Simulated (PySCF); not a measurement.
A database entry of computed molecular properties. Lists by class give the value and the number of equivalent atoms.

```json
{
 "formula": "C2H9NSi2",
 "smiles": "C1C[SiH2]N[SiH2]1",
 "charge": 0,
 "multiplicity": 1,
 "geometry_level": "GFN2-xTB",
 "atoms_angstrom": [
  ["C", 0.328, -1.085, -0.738],
  ["C", -0.914, -0.986, 0.156],
  ["Si", -1.25, 0.844, 0.546],
  ["N", 0.393, 1.376, 0.405],
  ["Si", 1.563, 0.273, -0.242],
  ["H", 0.756, -2.088, -0.691],
  ["H", 0.03, -0.928, -1.776],
  ["H", -0.722, -1.516, 1.091],
  ["H", -1.762, -1.487, -0.312],
  ["H", -1.756, 1.076, 1.902],
  ["H", -2.115, 1.499, -0.445],
  ["H", 0.659, 2.305, 0.679],
  ["H", 2.266, 0.868, -1.384],
  ["H", 2.523, -0.151, 0.786]
 ],
 "electronic_structure_code": "PySCF",
 "results": {
  "GFN2-xTB geometry": {
   "rotational_constants_GHz": [4.799, 2.926, 1.976]
  },
  "PBE0/def2-SVPD ground state and vertical TDDFT (core frozen in the response)": {
   "dipole_D": 0.13,
   "homo_eV": -7.12,
   "lumo_eV": 0.31,
   "S1_eV": 6.04,
   "T1_tda_eV": 5.75,
   "polarisability_au": 80.0,
   "r2_bohr2_about_centre_of_nuclear_charge": 680.8,
   "singlets_eV_and_f": [
    [6.04, 0.005],
    [6.46, 0.012],
    [6.77, 0.002],
    [7.27, 0.011],
    [7.32, 0.012],
    [7.42, 0.001],
    [7.45, 0.012],
    [7.74, 0.0]
   ],
   "triplets_tda_eV": [5.75, 6.31, 6.56]
  },
  "PBE0/pcSseg-1 ground state and GIAO shieldings, non-relativistic": {
   "shift_vs_computed_TMS_C_by_class_ppm": [
    [7.7, 2]
   ],
   "shift_vs_computed_TMS_H_by_class_ppm": [
    [4.99, 4],
    [1.15, 4],
    [-0.55, 1]
   ],
   "shielding_other_nuclei_by_class_ppm": [
    ["N", 260.1, 1],
    ["Si", 370.8, 2]
   ],
   "charges_hirshfeld_e_by_atom": [-0.16, -0.16, 0.37, -0.33, 0.37, 0.04, 0.04, 0.04, 0.04, -0.09, -0.09, 0.11, -0.09, -0.09]
  },
  "delta-SCF UKS SCAN, pcX-2 on the ionised atom, pcseg-1 elsewhere, spin-free X2C; 2p3/2 from a spin–orbit splitting computed afterwards within the 2p shell": {
   "core_binding_eV": [
    ["Si2p3/2", 106.5, 2],
    ["C1s", 289.99, 2],
    ["N1s", 403.73, 1],
    ["Si1s", 1846.32, 2]
   ]
  }
 }
}
```

No computed singlet falls in the visible range (750 to 380 nm, 1.65 to 3.26 eV); S1 lies 2.78 eV above its blue end. The principal polarisabilities are 70.1, 79.2 and 90.6 au; their mean is the isotropic value.

Isolated species at its GFN2-xTB geometry (one conformer only). NMR classes are plain means over equivalent atoms (diastereotopic ones count apart unless rotation or inversion swaps them), as if these changed places fast; in this geometry the members of some classes differ.

Time and hardware: 3 timed runs behind this (inputs of 14 atoms) took 16 to 28 s of wall time each, on one thread (processor not recorded). Of these: PBE0/pcSseg-1 NMR shielding, 16 s; TDDFT PBE0/def2-SVPD, 17 s. This isn't a like-for-like benchmark.
